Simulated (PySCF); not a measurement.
Geometries of 3 isomers of C5H5BS, from PySCF, PBE0-D3(BJ)/def2-SVP geometry optimisation, gas phase. One conformer each, no zero-point energy, no frequencies.

Question: Which is lowest in electronic energy at this level?
A.
```xyz
12
angstrom
C      4.233    1.538   -1.615
C      3.108    1.227   -1.267
C      1.846    0.877   -0.877
C      0.713    0.561   -0.524
B     -0.688    0.181   -0.102
S     -0.888   -0.959    1.240
C     -2.691   -1.120    1.395
H      5.225    1.813   -1.921
H     -1.660    0.636   -0.656
H     -3.148   -0.148    1.624
H     -2.888   -1.814    2.222
H     -3.124   -1.526    0.472
```
B.
```xyz
12
angstrom
S      2.606    0.905   -0.177
C      1.547   -0.338   -0.152
C      0.118   -0.227   -0.068
C     -0.725   -1.296   -0.048
C     -2.151   -0.880    0.043
C     -2.286    0.464    0.085
B     -0.827    1.061    0.019
H      1.932   -1.371   -0.202
H     -0.418   -2.347   -0.091
H     -2.963   -1.613    0.070
H     -3.253    0.967    0.152
H     -0.492    2.215    0.033
```
C.
```xyz
12
angstrom
C      2.989   -1.693    0.296
C      1.927   -1.108    0.182
B      0.597   -0.381    0.039
C      0.513    1.124   -0.175
C      0.417    2.327   -0.346
S     -0.881   -1.379    0.139
C     -2.237   -0.194   -0.072
H      3.926   -2.212    0.396
H      0.349    3.389   -0.497
H     -3.173   -0.766   -0.018
H     -2.167    0.305   -1.047
H     -2.220    0.560    0.725
```

Answer: B. That is `S=CC1=CC=CB1`, 10.4 kcal/mol below the next.

```tsv
SMILES	atoms numbered as above	E (Eh)	relative (kcal/mol)	relative (kJ/mol)	dipole (D)
S=CC1=CC=CB1	[S:1]=[CH:2][C:3]1=[CH:4][CH:5]=[CH:6][BH:7]1	-615.82121	0.0	0.0	3.94
C#CB(C#C)SC	[CH:1]#[C:2][B:3]([C:4]#[CH:5])[S:6][CH3:7]	-615.80458	10.4	43.7	1.58
C#CC#CBSC	[CH:1]#[C:2][C:3]#[C:4][BH:5][S:6][CH3:7]	-615.79729	15.0	62.8	1.04
```

Run times: 3 timed runs behind this (PBE0-D3(BJ)/def2-SVP geometry optimisation; inputs of 12 atoms) needed 30 to 69 s of wall time each, on one thread of Arm Neoverse N1 or Arm Neoverse V1. The hosts were shared with other jobs.
